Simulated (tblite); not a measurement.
C6H9S (doublet state).
SMILES with atom numbers: `[CH:1]#[C:2][C@@H:3]([CH2:4][CH3:5])[CH2:6][S:7]` (hydrogens: H8 on C1; H9 on C3; H10, H11 on C4; H12, H13, H14 on C5; H15, H16 on C6)
Bond orders are those of one Lewis drawing.

Computed with GFN2-xTB (tblite), gas phase: L-BFGS steps from a force-field or distance-geometry start until the largest atomic force falls under 0.01 eV/Å.

Step 8: E = -559.8170 eV
```
atom  x, y, z in Å  |  force x, y, z in eV/Å
C1      1.8553    1.5610   -0.8681    0.042   0.062  -0.055
C2      1.2100    0.7602   -0.2570   -0.031   0.005   0.022
C3      0.4424   -0.2220    0.4851    0.003   0.057   0.005
C4     -1.0221   -0.2363    0.0201    0.019   0.008  -0.009
C5     -1.7537    1.0576    0.3635    0.028  -0.051   0.012
C6      1.1138   -1.5947    0.3116   -0.057  -0.041   0.049
S7      0.5759   -2.7816    1.5488   -0.058  -0.004  -0.004
H8      2.4120    2.2761   -1.3977   -0.014  -0.022   0.002
H9      0.4792    0.0512    1.5479   -0.017  -0.019  -0.015
H10    -1.5300   -1.0742    0.5026    0.019  -0.041   0.012
H11    -1.0512   -0.3948   -1.0621   -0.001  -0.015   0.045
H12    -1.3025    1.9066   -0.1460    0.025  -0.031   0.008
H13    -2.7958    0.9842    0.0595    0.023   0.019  -0.004
H14    -1.7231    1.2430    1.4360    0.004  -0.009  -0.025
H15     2.1971   -1.5062    0.4206   -0.014   0.024  -0.037
H16     0.8853   -2.0211   -0.6676    0.030   0.057  -0.005
```

Step 9: E = -559.8178 eV
```
atom  x, y, z in Å  |  force x, y, z in eV/Å
C1      1.8552    1.5611   -0.8689    0.015   0.032  -0.029
C2      1.2076    0.7623   -0.2570    0.005   0.009   0.013
C3      0.4425   -0.2210    0.4857    0.002   0.026   0.002
C4     -1.0213   -0.2373    0.0201    0.009   0.009   0.007
C5     -1.7530    1.0565    0.3636    0.026  -0.039   0.008
C6      1.1129   -1.5963    0.3116   -0.052   0.020   0.031
S7      0.5719   -2.7817    1.5489   -0.045   0.005  -0.020
H8      2.4120    2.2757   -1.3981   -0.006  -0.007  -0.009
H9      0.4778    0.0519    1.5491   -0.009  -0.025  -0.030
H10    -1.5255   -1.0765    0.5044    0.003  -0.032   0.001
H11    -1.0507   -0.3952   -1.0621   -0.002  -0.021   0.046
H12    -1.3003    1.9051   -0.1457    0.021  -0.034   0.008
H13    -2.7951    0.9850    0.0589    0.025   0.014  -0.003
H14    -1.7224    1.2428    1.4359    0.002  -0.014  -0.023
H15     2.1966   -1.5035    0.4208   -0.034  -0.004  -0.036
H16     0.8842   -2.0197   -0.6700    0.041   0.061   0.034
```

Step 10: E = -559.8185 eV
```
atom  x, y, z in Å  |  force x, y, z in eV/Å
C1      1.8552    1.5614   -0.8700   -0.015  -0.004   0.001
C2      1.2059    0.7645   -0.2568    0.035   0.015   0.002
C3      0.4426   -0.2197    0.4861   -0.001  -0.006  -0.001
C4     -1.0205   -0.2382    0.0205   -0.002  -0.003   0.022
C5     -1.7519    1.0549    0.3637    0.015  -0.016   0.002
C6      1.1114   -1.5972    0.3124   -0.030   0.071   0.007
S7      0.5676   -2.7817    1.5486   -0.036   0.012  -0.030
H8      2.4120    2.2753   -1.3988    0.006   0.011  -0.024
H9      0.4764    0.0521    1.5496   -0.001  -0.019  -0.026
H10    -1.5217   -1.0790    0.5058   -0.006  -0.020  -0.007
H11    -1.0503   -0.3959   -1.0612   -0.001  -0.027   0.032
H12    -1.2979    1.9031   -0.1452    0.021  -0.032   0.006
H13    -2.7939    0.9859    0.0583    0.022   0.007  -0.004
H14    -1.7217    1.2423    1.4355    0.002  -0.017  -0.009
H15     2.1953   -1.5013    0.4202   -0.044  -0.025  -0.024
H16     0.8842   -2.0174   -0.6715    0.037   0.055   0.053
```

Step 11: E = -559.8192 eV
```
atom  x, y, z in Å  |  force x, y, z in eV/Å
C1      1.8550    1.5619   -0.8712   -0.035  -0.029   0.022
C2      1.2046    0.7669   -0.2564    0.054   0.016  -0.006
C3      0.4425   -0.2181    0.4864   -0.004  -0.026  -0.001
C4     -1.0197   -0.2394    0.0213   -0.014  -0.019   0.029
C5     -1.7505    1.0528    0.3638    0.000   0.009  -0.003
C6      1.1091   -1.5967    0.3135    0.001   0.094  -0.015
S7      0.5622   -2.7813    1.5474   -0.029   0.015  -0.035
H8      2.4119    2.2750   -1.3999    0.015   0.027  -0.035
H9      0.4748    0.0519    1.5496    0.006  -0.005  -0.007
H10    -1.5176   -1.0821    0.5073   -0.015  -0.007  -0.009
H11    -1.0498   -0.3973   -1.0596   -0.002  -0.033   0.009
H12    -1.2949    1.9002   -0.1446    0.025  -0.024   0.000
H13    -2.7922    0.9871    0.0576    0.011  -0.002  -0.007
H14    -1.7209    1.2414    1.4348    0.002  -0.018   0.013
H15     2.1931   -1.4995    0.4192   -0.037  -0.039  -0.003
H16     0.8848   -2.0138   -0.6720    0.021   0.040   0.047
```

Task: Estimate the geometry and energy of step 12. (The exact step hangs on the optimiser's Hessian estimate; all steps are aligned on step 11, rigid shifts and turns removed.)

Result: E = -559.8199 eV, largest force 0.081 eV/Å
```
atom  x, y, z in Å  |  force x, y, z in eV/Å
C1      1.8545    1.5623   -0.8725   -0.033  -0.027   0.023
C2      1.2040    0.7690   -0.2557    0.053   0.009  -0.008
C3      0.4423   -0.2166    0.4865   -0.005  -0.022   0.003
C4     -1.0191   -0.2408    0.0225   -0.021  -0.027   0.022
C5     -1.7492    1.0510    0.3640   -0.012   0.024  -0.003
C6      1.1069   -1.5944    0.3143    0.026   0.074  -0.022
S7      0.5565   -2.7803    1.5452   -0.024   0.016  -0.032
H8      2.4119    2.2748   -1.4014    0.016   0.029  -0.036
H9      0.4735    0.0516    1.5493    0.012   0.012   0.019
H10    -1.5138   -1.0854    0.5086   -0.026   0.002  -0.005
H11    -1.0494   -0.3993   -1.0577   -0.004  -0.036  -0.012
H12    -1.2914    1.8971   -0.1441    0.029  -0.013  -0.006
H13    -2.7902    0.9882    0.0568   -0.002  -0.009  -0.010
H14    -1.7202    1.2402    1.4344    0.001  -0.016   0.030
H15     2.1904   -1.4985    0.4184   -0.009  -0.039   0.020
H16     0.8856   -2.0097   -0.6716    0.001   0.023   0.017
```

The energy changes by -0.0007 eV. The first-order estimate −F·Δx gives -0.0010 eV and the mean of the old and new forces, exact on a quadratic surface, -0.0007 eV. The step makes an angle of 65° with the force vector and moves no atom by more than 0.006 Å.

What follows is the cost of the whole relaxation. On one thread of an Arm Neoverse V2, shared host with 32 logical CPUs at a one-minute load of 13, this took 0.26 s wall.
